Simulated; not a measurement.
Isolated molecules relaxed with PBE0-D4/def2-TZVP; ΔE leaves out vibrations. CBS: MP2 limit from def2 TZ/QZ plus the TZ coupled-cluster correction, frozen cores. DFT in def2-TZVPP. B3LYP here is the variant with VWN-RPA as its local correlation; programs differ in this. One conformer a species, not always the lowest.

Consider the formal exchange of groups at a B–C bond: `BCC(B)O` + `C=C[SiH3]` → `B/C=C/[SiH3]` + `BCCO`.

```json
{"level": "PBE-D4", "ΔE (kJ/mol)": "-25.4", "difference from CCSD(T)/CBS": "0.6"}
{"level": "r2SCAN-D4", "ΔE (kJ/mol)": "-25.2", "difference from CCSD(T)/CBS": "0.8"}
{"level": "PBE0-D4", "ΔE (kJ/mol)": "-26.6", "difference from CCSD(T)/CBS": "-0.6"}
{"level": "B3LYP-D4", "ΔE (kJ/mol)": "-29.0", "difference from CCSD(T)/CBS": "-3.0"}
{"level": "ωB97X-V", "ΔE (kJ/mol)": "-25.1", "difference from CCSD(T)/CBS": "0.9"}
{"level": "ωB97M-V", "ΔE (kJ/mol)": "-24.0", "difference from CCSD(T)/CBS": "2.0"}
{"level": "B2PLYP", "ΔE (kJ/mol)": "-30.4", "difference from CCSD(T)/CBS": "-4.4"}
{"level": "PBE", "ΔE (kJ/mol)": "-27.4", "difference from CCSD(T)/CBS": "-1.4"}
{"level": "r2SCAN", "ΔE (kJ/mol)": "-25.7", "difference from CCSD(T)/CBS": "0.3"}
{"level": "PBE0", "ΔE (kJ/mol)": "-28.3", "difference from CCSD(T)/CBS": "-2.3"}
{"level": "B3LYP", "ΔE (kJ/mol)": "-32.3", "difference from CCSD(T)/CBS": "-6.3"}
{"level": "HF/def2-TZVPP", "ΔE (kJ/mol)": "-37.5", "difference from CCSD(T)/CBS": "-11.5"}
{"level": "MP2/def2-TZVPP", "ΔE (kJ/mol)": "-27.0", "difference from CCSD(T)/CBS": "-1.0"}
{"level": "SCS-MP2/def2-TZVPP", "ΔE (kJ/mol)": "-29.1", "difference from CCSD(T)/CBS": "-3.1"}
{"level": "CCSD/def2-TZVPP", "ΔE (kJ/mol)": "-26.9", "difference from CCSD(T)/CBS": "-0.9"}
{"level": "CCSD(T)/def2-TZVPP", "ΔE (kJ/mol)": "-26.1", "difference from CCSD(T)/CBS": "-0.1"}
{"level": "HF/def2-QZVPP", "ΔE (kJ/mol)": "-37.8", "difference from CCSD(T)/CBS": "-11.8"}
{"level": "MP2/def2-QZVPP", "ΔE (kJ/mol)": "-27.0", "difference from CCSD(T)/CBS": "-1.0"}
{"level": "SCS-MP2/def2-QZVPP", "ΔE (kJ/mol)": "-29.2", "difference from CCSD(T)/CBS": "-3.2"}
{"level": "HF/CBS(def2)", "ΔE (kJ/mol)": "-37.8", "difference from CCSD(T)/CBS": "-11.8"}
{"level": "MP2/CBS(def2)", "ΔE (kJ/mol)": "-26.9", "difference from CCSD(T)/CBS": "-0.9"}
{"level": "CCSD/CBS(def2)", "ΔE (kJ/mol)": "-26.8", "difference from CCSD(T)/CBS": "-0.8"}
{"level": "CCSD(T)/CBS", "ΔE (kJ/mol)": "-26.0", "difference from CCSD(T)/CBS": "0"}
```

Largest T1 diagnostic among the species: 0.012.

In def2-TZVPP, CCSD(T) changes the Hartree–Fock value by +11.4 kJ/mol (the triples alone add +0.8 kJ/mol) and MP2 changes it by +10.5 kJ/mol. The D4 term adds +3.3 kJ/mol with B3LYP and +1.7 kJ/mol with PBE0; it sums over pairs of atoms, weighted by their polarisabilities, and B3LYP, whose exchange is more repulsive, gets the larger term.

CCSD(T)/CBS has its own doubt, a few kJ/mol and more with outer-core shells, so smaller differences from it don't rank the levels.

Wall-clock times of runs on species here (9 to 13 atoms): PBE-D4/def2-TZVPP single point (4 runs), 1.6 to 3.7 s each on 2 to 4 threads; B3LYP-D4/def2-TZVPP single point (4 runs), 2.6 to 7.5 s each on 2 to 4 threads; B97M-V/def2-TZVPP single point (3 runs), 4 to 13 s each on 2 threads; wB97M-V/def2-TZVPP single point (4 runs), 6 to 16 s each on 2 to 4 threads; PBE0-D4/def2-TZVP relaxation (4 runs), 13 to 81 s each on 2 to 4 threads; CCSD(T)/def2-TZVPP single point (4 runs), 19 s to 7.1 min each on 2 to 4 threads. They ran on various Arm Neoverse and Intel Xeon processors (where recorded). Some hosts were shared, so the times are rough. The program was a development build.
